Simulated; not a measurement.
Db I, configuration [Rn] 5f14 6d3 7s2 (the NIST ground configuration). Calculated with a radial shooting solver on a logarithmic mesh with Libxc functionals: Dirac Kohn-Sham, PBE, spin-unpolarised, spherical densities, finite nucleus; open shells are shared between the two j in proportion to 2j + 1; Fermi nuclear charge, rms radius 5.96 fm (estimated from 0.836 A^(1/3) + 0.57 fm).

Unscreened Slater integrals over Kohn-Sham orbitals (eV). Large and small components are both included.

integral,value
"F0(6d5/2,6d5/2)",9.3004
"F2(6d5/2,6d5/2)",4.6323
"F4(6d5/2,6d5/2)",2.9871
"F0(6d5/2,6d3/2)",9.7744
"F2(6d5/2,6d3/2)",4.8768
"G2(6d5/2,6d3/2)",4.8532
"G4(6d5/2,6d3/2)",3.1419
"F0(6d5/2,7s1/2)",8.3809
"G2(6d5/2,7s1/2)",3.5339
"F0(6d5/2,5f7/2)",12.241
"F2(6d5/2,5f7/2)",3.1150
"F4(6d5/2,5f7/2)",1.4862
"G1(6d5/2,5f7/2)",1.2904
"G3(6d5/2,5f7/2)",1.0282
"G5(6d5/2,5f7/2)",0.79127
"F0(6d3/2,6d3/2)",10.322
"F2(6d3/2,6d3/2)",5.2126
"F0(6d3/2,7s1/2)",8.6919
"G2(6d3/2,7s1/2)",3.3201
"F0(6d3/2,5f7/2)",13.365
"F2(6d3/2,5f7/2)",3.7494
"G3(6d3/2,5f7/2)",1.3514
"G5(6d3/2,5f7/2)",1.0329
"F0(7s1/2,7s1/2)",7.8474
"F0(7s1/2,5f7/2)",10.071
"G3(7s1/2,5f7/2)",0.42986
"F0(5f7/2,5f7/2)",27.017
"F2(5f7/2,5f7/2)",13.499
"F4(5f7/2,5f7/2)",8.8744
"F6(5f7/2,5f7/2)",6.5429

Timing: the calculation behind this took 0.23 s (wall time) on one thread (processor not recorded).
